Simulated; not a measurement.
The numbers below are computed, except where a source is named.
The mean radii <r> (bohr) of the occupied orbitals of an atom or ion are listed with their occupations. Level of theory: Dirac Kohn-Sham, PBE, spin-unpolarised, spherical densities, point nucleus (a radial shooting solver on a logarithmic mesh with Libxc functionals).

orbital  occ.      <r>
1s1/2       2  0.01157
2s1/2       2  0.04768
2p1/2       2  0.03800
2p3/2       4  0.04971
3s1/2       2   0.1248
3p1/2       2   0.1165
3p3/2       4   0.1373
3d3/2       4   0.1176
3d5/2       6   0.1235
4s1/2       2   0.2667
4p1/2       2   0.2632
4p3/2       4   0.3005
4d3/2       4   0.2920
4d5/2       6   0.3022
4f5/2       6   0.2803
4f7/2       8   0.2850
5s1/2       2   0.5007

Name the element and its charge. Open shells, if any, are shared by 2j + 1.

Answer. Z = 102, nobelium, charge +40: No40+ in [Kr] 4d10 4f14 5s2. The 1s radius gives Z: for a bare nucleus <r> = (2 gamma + 1)/(2Z) with gamma = sqrt(1 - (Z/c)^2), 0.01145 bohr for Z = 102, and screening makes it slightly larger (0.01157 here). The occupations add up to 62, and the charge is Z minus that.

Timing: the run behind this needed 0.14 s of wall time on one thread (processor not recorded).
